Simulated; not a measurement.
Reaction (ligand exchange at a Ga–O bond): `C#C[O][Ga]([OH])[Cl]` + CH₃OH → `C[O][Ga]([OH])[Cl]` + `C#CO`

Isolated molecules relaxed with PBE0-D4/def2-TZVP; ΔE leaves out vibrations. CCSD(T)/CBS is the MP2 limit (def2-TZVPP, def2-QZVPP) plus CCSD(T) − MP2 in def2-TZVPP, frozen cores. This one scheme is used for every species. Functionals use def2-TZVPP. B3LYP here is the variant with VWN-RPA as its local correlation; programs differ in this. For Ga outer-core shells are correlated without core-valence functions, which leaves a few kJ/mol of doubt a bond. Scalar relativity is left out up to krypton. Each species was taken in one conformer, which may not be the lowest.

**Question.** Is it downhill or uphill in electronic energy at CCSD(T)/CBS, and by how much? (Estimate.)

**Answer.** The program gave: Uphill: ΔE = +2.6 kcal/mol.

**Question.** What do these levels give: r2SCAN-D4, ωB97X-V, ωB97M-V, PBE0, B3LYP, MP2/CBS(def2)? (Estimate.)

**Answer.** Computed: r2SCAN-D4 3.0, ωB97X-V 2.6, ωB97M-V 2.6, PBE0 3.1, B3LYP 3.1, MP2/CBS(def2) 2.7 kcal/mol.

Largest T1 diagnostic among the species: 0.014.

In def2-TZVPP, CCSD(T) changes the Hartree–Fock value by −1.4 kcal/mol (the triples alone add −0.1 kcal/mol) and MP2 changes it by −1.3 kcal/mol.

Wall-clock times of runs on species here (5 to 9 atoms): PBE0-D4/def2-TZVPP single point (4 runs), 0.45 to 4.4 s each; CCSD(T)/def2-QZVPP single point (2 runs), 33 to 87 s each. They ran on 2 to 4 threads of AMD EPYC 7R13 or Arm Neoverse V2 (where recorded). Some hosts were shared with other jobs. The program was a development build.
